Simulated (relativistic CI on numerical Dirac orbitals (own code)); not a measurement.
## Sensitivity of the levels of Hs LXXXVI to α and to the nuclear radius

Method of calculation: Dirac-Coulomb-Breit CI, orbitals from a KLI potential per configuration, derivatives by finite differences, unscaled Slater integrals, QED left out (own radial code, finite nucleus).

CI space (outside the closed core [Ne]): 3s2.3p6.3d5, 3s2.3p5.3d6, 3s2.3p4.3d7, 3s.3p6.3d6, 3p6.3d7, 3s.3p5.3d7, 3s2.3p6.3d4.4s, 3s2.3p6.3d3.4s2. Levels of other configurations are missing.

With x = (α/α₀)² − 1 an excitation energy changes as ω = ω₀ + qx; K = 2q/ω₀ is the relative enhancement. Terms are leading LS components, so labels can repeat. The field-shift factor is F = δν/δ⟨r²⟩ for the transition from the lowest level.

Lowest level 3s2.3p6.3d5 2D_5/2.

| Level | ω₀ (cm⁻¹) | q (cm⁻¹) | K | F (GHz/fm²) |
| --- | --- | --- | --- | --- |
| 3s2.3p6.3d5 6S_5/2 | 3217242 | 3.544e+06 | 2.2 | 714 |
| 3s2.3p6.3d5 2H_11/2 | 3334856 | 3.467e+06 | 2.08 | 716 |
| 3s2.3p6.3d5 4G_7/2 | 3345189 | 3.516e+06 | 2.1 | 715 |
| 3s2.3p6.3d5 4D_3/2 | 3390383 | 3.548e+06 | 2.09 | 716 |
| 3s2.3p6.3d5 2G_9/2 | 3434653 | 3.503e+06 | 2.04 | 719 |
| 3s2.3p6.3d5 2D_5/2 | 3502210 | 3.526e+06 | 2.01 | 719 |
| 3s2.3p6.3d5 2G_7/2 | 3553340 | 3.524e+06 | 1.98 | 720 |
| 3s2.3p6.3d5 2S_1/2 | 3595966 | 3.567e+06 | 1.98 | 722 |
| 3s2.3p6.3d5 2D_3/2 | 3837732 | 3.58e+06 | 1.87 | 741 |
| 3s2.3p6.3d5 6S_5/2 | 6554220 | 7.092e+06 | 2.16 | 1430 |
| 3s2.3p6.3d5 4G_11/2 | 6642324 | 7.02e+06 | 2.11 | 1430 |
| 3s2.3p6.3d5 4D_7/2 | 6665405 | 7.069e+06 | 2.12 | 1430 |
| 3s2.3p6.3d5 4G_9/2 | 6678780 | 7.041e+06 | 2.11 | 1430 |

At this charge energies of transitions that change n are usually good to better than 1 %, and those within a shell (Δn = 0) to a few per cent.
